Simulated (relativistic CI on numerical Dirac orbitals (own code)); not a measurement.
Method of calculation: Dirac-Coulomb-Breit CI, orbitals from a KLI potential per configuration, a model potential for QED, unscaled Slater integrals (own radial code, finite nucleus).

The strongest absorption lines from the ground level of an ion, among the configurations computed and to levels below about 6710 eV (vacuum wavelength in Å, gf): 1.9596 (5.7), 1.9647 (5.5), 1.9648 (7.2), 1.9716 (1.5), 1.9727 (1.6), 2.3207 (1.2), 2.3379 (1.5), 2.5479 (0.73).

(1) Which ion is it?
A. Bh80+
B. Fm73+
C. Fl89+
D. Fl87+

## Answers

(1) D. Fl87+ has 27 electrons and the ground level 3s²3p⁶3d⁹ ²D5/2; the strongest line goes to 3s²3p⁶3d⁸4f ²D°5/2. The pattern of lines fixes the number of electrons, and along that sequence the line energies rise steadily with the charge (about as its square where n changes within one kind of shell, about linearly where n is kept but much faster in heavy ions where fine structure, which grows about as Z⁴, sets the gap, and irregularly where shells cross), which fixes Z. Configurations outside the model, such as inner-shell arrays, can give stronger lines. At this charge energies of transitions that change n are usually good to better than 1 %, and those within a shell (Δn = 0) to a few per cent.

LS names give the leading component of a level, which can be under half, so a name can repeat, a term be missing and a line seem to break the LS rules.

Time and hardware: the calculation behind this needed 1.1 s of wall time on one thread (processor not recorded).
